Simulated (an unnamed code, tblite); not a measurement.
Removing and adding an electron: NiBr2(CNMe)2 (C₄H₆Br₂N₂Ni). Total charge 0; triplet. Geometry: PBE-D4/def2-SVP. The unnamed code, gas phase; energy differences of separate SCF runs; the oxidised species is a quartet (the doublet lies 0.17 eV higher at PBE0-D4/def2-TZVP); the reduced species is a doublet (the quartet lies 1.97 eV higher at PBE0-D4/def2-TZVP).

Cartesian coordinates in Å:
```
Ni -1.529 0.161 -0.554
Br -2.044 -1.255 -2.339
Br -2.787 1.766 0.586
C -0.033 1.102 -1.143
N 0.862 1.740 -1.571
C 1.900 2.523 -2.113
H 1.494 3.480 -2.499
H 2.394 1.985 -2.948
H 2.659 2.749 -1.337
C -0.955 -0.998 0.786
N -0.672 -1.760 1.641
C -0.380 -2.684 2.663
H -1.318 -3.023 3.150
H 0.268 -2.218 3.432
H 0.142 -3.569 2.245
```

The xTB rows come from tblite. HOMO above LUMO, or a gap near zero within one spin, warns that the state may not be the lowest or that an electron is smeared out. At PBE0-D4/def2-TZVP a singlet of charge 0 lies 0.33 eV below the triplet, each at its own geometry.

(1) Estimate orbital energies and vertical ionisation energies and electron affinities at: GFN1-xTB; GFN2-xTB; PBE-D4/def2-TZVP; revPBE-D4/def2-TZVP; r2SCAN-D4/def2-TZVP; B97M-V/def2-TZVP; PBE0-D4/def2-TZVP; ωB97X-V/def2-TZVP.

Answers

(1) 
| level | −HOMO (eV) | vertical IE (eV) | −LUMO (eV) | vertical EA (eV) | HOMO–LUMO gap (eV) | IE − EA (eV) | remarks |
| --- | --- | --- | --- | --- | --- | --- | --- |
| GFN1-xTB | – | 12.89 | – | 6.66 | – | 6.23 | – |
| GFN2-xTB | – | 12.76 | – | 7.55 | – | 5.20 | – |
| PBE-D4/def2-TZVP | 5.14 | 7.64 | 4.27 | 1.76 | 0.87 | 5.88 | HOMO above zero (-1 doublet), gap within one spin near zero (-1 doublet) |
| revPBE-D4/def2-TZVP | 5.08 | 7.62 | 4.18 | 1.73 | 0.91 | 5.89 | HOMO above zero (-1 doublet) |
| r2SCAN-D4/def2-TZVP | 5.49 | 7.90 | 3.95 | 1.65 | 1.54 | 6.26 | HOMO above zero (-1 doublet) |
| B97M-V/def2-TZVP | 5.55 | 7.91 | 3.78 | 1.52 | 1.77 | 6.39 | HOMO above zero (-1 doublet) |
| PBE0-D4/def2-TZVP | 6.45 | 8.17 | 2.61 | 1.61 | 3.84 | 6.56 | – |
| ωB97X-V/def2-TZVP | 8.72 | 8.52 | 0.56 | 1.72 | 8.15 | 6.80 | – |

Relaxing the reduced species (PBE-D4/def2-SVP) changes its energy by -0.42 eV at PBE-D4/def2-TZVP, so the adiabatic electron affinity to this nearest minimum is 2.18 eV. At PBE0-D4/def2-TZVP it is 1.83 eV.     A HOMO above zero means that the electron is unbound at that level or that self-interaction error raises the level; the energy of removing that electron tells which. HOMO and LUMO are the levels of the spin that leaves or enters (xTB has no such levels and no spin-polarisation term). Other spin states of the ions may lie lower, which would lower the ionisation energy or raise the affinity. Raw xTB energy differences between charge states are shifted by several eV; the methods need an empirical correction for them. Sets without diffuse functions give affinities that are too small.

Time and hardware: timed runs behind this (inputs of 15 atoms), on AMD EPYC 7R13, plus one NVIDIA H100 GPU for 19 of the runs. Among them: r2SCAN-D4/def2-TZVP single point in the unnamed code (3 runs), 6 to 11 s each on one NVIDIA H100 GPU, with 2 threads; B97M-V/def2-TZVP single point in the unnamed code (3 runs), 7.5 to 14 s each on one NVIDIA H100 GPU, with 2 threads; PBE0-D4/def2-TZVP single point in the unnamed code (3 runs), 11 to 23 s each on one NVIDIA H100 GPU, with 2 threads. The times give a sense of scale, and aren't a controlled comparison. The hosts and some GPUs were shared, so the times are rough. The unnamed code was a development build.
